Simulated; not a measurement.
Start from `BSC(O)O` and change one atom or group to get `OCO`.

PBE0-D4/def2-TZVP geometries, multiplicity 1. Each molecule was computed in one conformer, which needn't be the lowest.

```csv
property,`BSC(O)O`
LUMO energy (PBE0/def2-TZVPP) / eV,-1.29
HOMO–LUMO gap (PBE0/def2-TZVPP) / eV,6.79
LUMO energy (B3LYP/def2-TZVPP) / eV,-1.49
size of the dipole moment (PBE/def2-TZVPP) / D,1.28
HOMO–LUMO gap (B3LYP/def2-TZVPP) / eV,6.37
LUMO energy (PBE/def2-TZVPP) / eV,-2.20
```

Problem. What does the change do to each property? (An estimate is asked.)

Solution. Computed: 
```json
{"property": "LUMO energy (PBE0/def2-TZVPP) / eV", "`OCO`": "1.09", "shift": "2.38"}
{"property": "HOMO–LUMO gap (PBE0/def2-TZVPP) / eV", "`OCO`": "9.38", "shift": "2.59"}
{"property": "LUMO energy (B3LYP/def2-TZVPP) / eV", "`OCO`": "0.67", "shift": "2.16"}
{"property": "size of the dipole moment (PBE/def2-TZVPP) / D", "`OCO`": "0.26", "shift": "-1.02"}
{"property": "HOMO–LUMO gap (B3LYP/def2-TZVPP) / eV", "`OCO`": "8.72", "shift": "2.35"}
{"property": "LUMO energy (PBE/def2-TZVPP) / eV", "`OCO`": "0.20", "shift": "2.40"}
```

With PBE0 the HOMO falls by 0.21 eV and the LUMO rises by 2.38 eV, so the gap widens by about 2.59 eV. PBE moves the HOMO by 0.15 eV and ωB97M-V by -0.48 eV. Dipoles are sizes alone; their direction can turn.

B3LYP here is the variant with VWN-RPA as its local correlation; programs differ in this.

Positive LUMOs are unbound, so they and the gaps depend on the basis.

Wall times of runs on species here (7 to 10 atoms): PBE0-D4/def2-TZVPP single point (2 runs), 1 to 2.6 s each; wB97M-V/def2-TZVPP single point (2 runs), 3.4 to 9.5 s each; PBE0-D4/def2-TZVP relaxation (2 runs), 6 to 33 s each. They ran on 2 to 4 threads of AMD EPYC 7R13 or Arm Neoverse V1. The hosts were shared, and the program was a development build.
